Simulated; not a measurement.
All-electron atom: Fr43+ in [Kr] 4d8. All-electron calculation, non-relativistic Kohn-Sham, PBE, spin-polarised, spherical densities, point nucleus; open shells are filled with parallel spins first (spin-orbit coupling, left out, can overturn this in heavy ions); relativity is left out, which matters for an element this heavy. Program: a radial shooting solver on a logarithmic mesh with Libxc functionals.

Normalised radial functions P(r) = r R(r), r in bohr:

r	4d down
0.001417	0.0001
0.001624	0.0001
0.001845	0.0001
0.002097	0.0002
0.002384	0.0003
0.002709	0.0004
0.003079	0.0006
0.0035	0.0009
0.003977	0.0013
0.004521	0.0018
0.005138	0.0026
0.005839	0.0038
0.006637	0.0055
0.007543	0.0078
0.008573	0.0111
0.009744	0.0158
0.01107	0.0224
0.01269	0.0321
0.01442	0.0448
0.01639	0.0623
0.01863	0.0858
0.02117	0.1171
0.02406	0.1584
0.02735	0.2119
0.03108	0.2799
0.03533	0.3645
0.04015	0.4668
0.04563	0.5866
0.05186	0.7213
0.05895	0.8645
0.067	1.0057
0.07614	1.1288
0.08654	1.2127
0.09915	1.2308
0.1127	1.1538
0.1281	0.9632
0.1456	0.6487
0.1654	0.2179
0.188	-0.2983
0.2137	-0.8445
0.2429	-1.3479
0.2761	-1.7323
0.3138	-1.9352
0.3566	-1.9277
0.4053	-1.7262
0.4606	-1.3895
0.5236	-1.0006
0.595	-0.6394
0.6763	-0.3583
0.7748	-0.1646
0.8806	-0.0666
1.001	-0.0223
1.138	-0.0060
1.293	-0.0013
1.469	-0.0002
1.67	0.0000
1.898	0.0000

4d down: eigenvalue -2227.3 eV, 1 radial node at r = 0.175 bohr, <r> = 0.345 bohr, 90 % of the charge inside 0.502 bohr.

The run behind this took 0.15 s of wall time on one thread (processor not recorded).
